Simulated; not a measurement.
Reactions of CH5GeNS, SMILES `N=[C](S)[GeH3]`.

Program: an electronic-structure code. Geometries: PBE0-D4/def2-TZVP. ΔE: electronic, gas phase. CBS: MP2 limit from def2 TZ/QZ plus the TZ coupled-cluster correction, frozen cores. This one scheme is used for every species. Functionals use def2-TZVPP. B3LYP here is the variant with VWN-RPA as its local correlation; programs differ in this. Elements past krypton have def2 core potentials. For Br, Ge, In outer-core shells are correlated without core-valence functions, which leaves a few kJ/mol of doubt a bond. Scalar relativity is left out up to krypton. Each species was taken in one conformer, which may not be the lowest.

```json
{"reaction": "`N=[C](S)[GeH3]` + `C#[C][GeH3]` → `[GeH3][C]#[C][GeH3]` + `N=CS`", "B2PLYP (kJ/mol)": "-39", "B3LYP-D4 (kJ/mol)": "-34", "HF/CBS(def2) (kJ/mol)": "-50", "CCSD(T)/CBS(def2) (kJ/mol)": "-33"}
{"reaction": "`N=[C](S)[GeH3]` + `BSCO` → `BS[CH2][GeH3]` + `N=C(O)S`", "B2PLYP (kJ/mol)": "-66", "B3LYP-D4 (kJ/mol)": "-65", "HF/CBS(def2) (kJ/mol)": "-70", "CCSD(T)/CBS(def2) (kJ/mol)": "-65"}
{"reaction": "`N=[C](S)[GeH3]` + `SS` → `S[S][GeH3]` + `N=CS`", "B2PLYP (kJ/mol)": "-65", "B3LYP-D4 (kJ/mol)": "-65", "HF/CBS(def2) (kJ/mol)": "-73", "CCSD(T)/CBS(def2) (kJ/mol)": "-61"}
{"reaction": "`N=[C](S)[GeH3]` + `CN[SiH3]` → `C[N]([SiH3])[GeH3]` + `N=CS`", "B2PLYP (kJ/mol)": "-25", "B3LYP-D4 (kJ/mol)": "-24", "HF/CBS(def2) (kJ/mol)": "-33", "CCSD(T)/CBS(def2) (kJ/mol)": "-25"}
{"reaction": "`N=[C](S)[GeH3]` + `C=C([SiH3])Br` → `C=[C]([GeH3])Br` + `N=C([SiH3])S`", "B2PLYP (kJ/mol)": "5", "B3LYP-D4 (kJ/mol)": "6", "HF/CBS(def2) (kJ/mol)": "5", "CCSD(T)/CBS(def2) (kJ/mol)": "5"}
{"reaction": "`N=[C](S)[GeH3]` + `CO[SiH](O)F` → `CO[SiH](F)[O][GeH3]` + `N=CS`", "B2PLYP (kJ/mol)": "-61", "B3LYP-D4 (kJ/mol)": "-59", "HF/CBS(def2) (kJ/mol)": "-85", "CCSD(T)/CBS(def2) (kJ/mol)": "-54"}
{"reaction": "`N=[C](S)[GeH3]` + `FC#CF` → `FC#[C][GeH3]` + `N=C(F)S`", "B2PLYP (kJ/mol)": "-154", "B3LYP-D4 (kJ/mol)": "-144", "HF/CBS(def2) (kJ/mol)": "-167", "CCSD(T)/CBS(def2) (kJ/mol)": "-150"}
{"reaction": "`N=[C](S)[GeH3]` + `N[SiH2]S` → `N[SiH2][S][GeH3]` + `N=CS`", "B2PLYP (kJ/mol)": "-69", "B3LYP-D4 (kJ/mol)": "-69", "HF/CBS(def2) (kJ/mol)": "-79", "CCSD(T)/CBS(def2) (kJ/mol)": "-68"}
{"reaction": "`N=[C](S)[GeH3]` + `C[N](C)[InH2]` → `C[N]([GeH3])[InH2]` + `CC(=N)S`", "B2PLYP (kJ/mol)": "-74", "B3LYP-D4 (kJ/mol)": "-69", "HF/CBS(def2) (kJ/mol)": "-85", "CCSD(T)/CBS(def2) (kJ/mol)": "-77"}
{"reaction": "`N=[C](S)[GeH3]` + H₂O → `N=[C](O)[GeH3]` + H₂S", "B2PLYP (kJ/mol)": "-19", "B3LYP-D4 (kJ/mol)": "-17", "HF/CBS(def2) (kJ/mol)": "-35", "CCSD(T)/CBS(def2) (kJ/mol)": "-9"}
```

Largest T1 diagnostic: 0.017, for `C[N](C)[InH2]`.

Wall-clock times of runs on species here (3 to 13 atoms): PBE0-D4/def2-TZVPP single point (27 runs), 0.2 to 20 s each on 2 to 4 threads, plus one NVIDIA H100 GPU for 2 of the runs; B3LYP-D4/def2-TZVPP single point (27 runs), 0.25 to 22 s each on 2 to 4 threads, plus one NVIDIA H100 GPU for 2 of the runs; PBE0-D4/def2-TZVP relaxation (27 runs), 0.6 s to 3.9 min each on 2 to 4 threads, plus one NVIDIA H100 GPU for 2 of the runs; CCSD(T)/def2-TZVPP single point (27 runs), 0.3 s to 8.2 min each on 2 to 4 threads, plus one NVIDIA H100 GPU for 2 of the runs; PBE0-D4/def2-TZVP vibrational analysis (21 runs), 0.8 s to 9.5 min each on 2 to 4 threads, plus one NVIDIA H100 GPU for 2 of the runs. They ran on various AMD EPYC, Arm Neoverse and Intel Xeon processors (where recorded). Some hosts and some GPUs were shared, so the times are rough. The program was a development build.
